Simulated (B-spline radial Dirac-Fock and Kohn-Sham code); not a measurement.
## Cf⁺: L3-M45M45 lines in intermediate coupling

System: californium as Cf⁺ in the configuration [Rn] 5f10 7p1 (an excited configuration).

Method: Dirac-Fock (average of configuration) total-energy differences with a finite nucleus, the Breit interaction including its frequency dependence, and self-energy and vacuum-polarisation corrections. Computed with a radial B-spline solver. The two-hole levels come from diagonalising the Coulomb interaction among the jj configurations; intensities are independent-particle Coulomb rates. Kinetic energies are from the vacuum level. Electron correlation is not included. Open outer shells are spectators and are not coupled to the holes.

| kinetic energy (eV) | J | leading jj holes (weight) | leading LS term (weight) |
| --- | --- | --- | --- |
| 10783.9 | 0 | M4M4 (1.00) | ³P0 (0.56) |
| 10816.7 | 2 | M4M4 (1.00) | ³F2 (0.64) |
| 11042.0 | 4 | M4M5 (1.00) | ¹G4 (0.83) |
| 11043.1 | 1 | M4M5 (1.00) | ³P1 (1.00) |
| 11049.3 | 2 | M4M5 (1.00) | ³P2 (0.51) |
| 11062.8 | 3 | M4M5 (1.00) | ³F3 (1.00) |
| 11257.4 | 0 | M5M5 (1.00) | ¹S0 (0.56) |
| 11285.6 | 2 | M5M5 (1.00) | ¹D2 (0.49) |
| 11297.3 | 4 | M5M5 (1.00) | ³F4 (0.83) |

The intensity is shared as follows: 11042.0 eV 47.2 %, 11297.3 eV 25.8 %, 11062.8 eV 8.0 %, 11285.6 eV 7.7 %, 11049.3 eV 6.1 %, 10816.7 eV 2.7 %, 11257.4 eV 1.5 %, 10783.9 eV 0.5 %, 11043.1 eV 0.5 %.

The strongest line, by its leading LS label ¹G4, lies at 11042.0 eV. The mean weight of the leading component is 1.00 in jj and 0.71 in LS coupling, so jj labels describe these levels better.
